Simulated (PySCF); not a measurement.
Ga2(mu-AsH2)2(F)4 (As2F4Ga2H4), SMILES [AsH2][Ga]([F])[F].[F][Ga]([F])[AsH2] (of the two monomers; the molecule is their bridged dimer), neutral, multiplicity 1. Atoms are numbered in the order given.

```xyz
12

Ga     0.6926    -1.3213     0.0155
Ga    -0.6926     1.3213     0.0155
As    -0.4073    -3.4341    -0.0830
H      0.2548    -3.8138     1.2391
H     -1.6052    -2.8137     0.6291
F      2.4104    -0.9832     0.0278
F      0.0000     0.0000    -1.2140
As     0.4073     3.4341    -0.0830
H     -0.2548     3.8138     1.2391
H      1.6052     2.8137     0.6291
F      0.0000     0.0000     1.2449
F     -2.4104     0.9832     0.0278
```

Geometry optimised at PBE0-D3(BJ)/def2-SVP. The isomer is the one that the SMILES or the coordinates give; other isomers of the formula were not compared.

Level of theory: B3LYP/pcSseg-1 (PySCF).

GIAO shieldings, no solvent; atoms listed in one row are averaged. δ = σ(ref) − σ: ⁷⁵As against AsH3 (σ = 1863.6 ppm); ¹H against TMS (σ = 31.68 ppm); ¹⁹F against CFCl3 (σ = 161.7 ppm), references at their B3LYP-D3(BJ)/def2-TZVP geometries, non-relativistic.

Problem. Estimate the chemical shifts. (The exact figures need the calculation; the answer reports its results.)

Solution. 
| nucleus | atoms | count | δ (ppm) |
|---|---|---|---|
| ⁷⁵As | As3, As8 | 2 | -125.2 |
| ¹H | H5, H10 | 2 | 2.17 |
| ¹H | H4, H9 | 2 | 2.01 |
| ¹⁹F | F11 | 1 | -122.6 |
| ¹⁹F | F7 | 1 | -136.0 |
| ¹⁹F | F6, F12 | 2 | -149.8 |
